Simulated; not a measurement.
The numbers below are computed, except where a source is named.
Task: Code: a radial shooting solver on a logarithmic mesh with Libxc functionals. Model: scalar-relativistic Kohn-Sham, LB94 model potential, spin-unpolarised, spherical densities, finite nucleus; Fermi nuclear charge, rms radius of each element as measured or else 0.836 A^(1/3) + 0.57 fm. Response by self-consistent Sternheimer equations with the Hartree and adiabatic LDA kernel, the relativistic mass of each level held fixed and spin-orbit coupling left out. For heavy and open-shell atoms this level of theory can miss by tens of per cent. Estimate the static dipole polarisabilities of Kr ([Kr]) and Ac+ ([Rn] 7s2) and the C6 coefficients of the three pairs.

Result: alpha = 16.93 and 83.08 bohr^3; C6 = 130.0 (Kr-Kr), 348.0 (Kr-Ac+), 1111 (Ac+-Ac+) hartree bohr^6.

Timing: of two timed runs behind this, the shorter took 0.56 s of wall time and the longer 1.2 s, on one thread (processor not recorded).
